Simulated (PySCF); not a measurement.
Calculation: ωB97X-D3(BJ)/def2-TZVP // B3LYP-D3(BJ)/def2-TZVP run with PySCF. Isolated molecules, 0 K electronic values unless said otherwise. One relaxed conformer stands for a flexible species; it need not be the lowest. Delta-SCF ions had no search for a lower state. 

Reference species (SMILES): `O=C1CC=CC1` (neutral, multiplicity 1).

- HOMO–LUMO gap = 11.38 eV
- vertical ionisation energy (Delta-SCF) = 9.56 eV

Changed species: `O=C1C=CCC1`.

Problem. Give the shifts of the HOMO–LUMO gap and vertical ionisation energy (Delta-SCF).

Solution. the HOMO–LUMO gap falls by 0.93 eV, to 10.45 eV; the vertical ionisation energy (Delta-SCF) falls by 0.23 eV, to 9.33 eV.
